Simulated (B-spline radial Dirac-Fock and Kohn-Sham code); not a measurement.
## Scattering functions of Pu³⁹⁺

System: plutonium as Pu³⁹⁺, [Kr] 4d10 4f9.

Method: configuration-average Dirac-Fock orbitals. Computed with a radial atomic solver. f₀ is the Fourier transform of the spherical electron density, S the Waller-Hartree incoherent function, and s = sin θ/λ.

```csv
s (Å⁻¹),f₀,S
0,55.000,0.000
0.07,54.872,0.092
0.09,54.789,0.152
0.11,54.686,0.226
0.13,54.562,0.315
0.16,54.338,0.476
0.19,54.070,0.667
0.23,53.646,0.970
0.28,53.011,1.420
0.34,52.104,2.058
0.41,50.863,2.921
0.5,49.015,4.186
0.61,46.447,5.910
0.74,43.110,8.093
0.89,39.075,10.670
1.08,34.042,13.840
1.31,28.558,17.374
1.59,23.247,21.192
1.93,18.852,25.252
2.34,15.708,29.493
2.83,13.393,33.677
3.44,11.068,37.626
4.16,8.643,40.969
```

f₀ starts at the number of electrons, 55, and has fallen to half at s ≈ 1.37 Å⁻¹. The sum of ⟨r²⟩ over the electrons is 3.538 bohr².
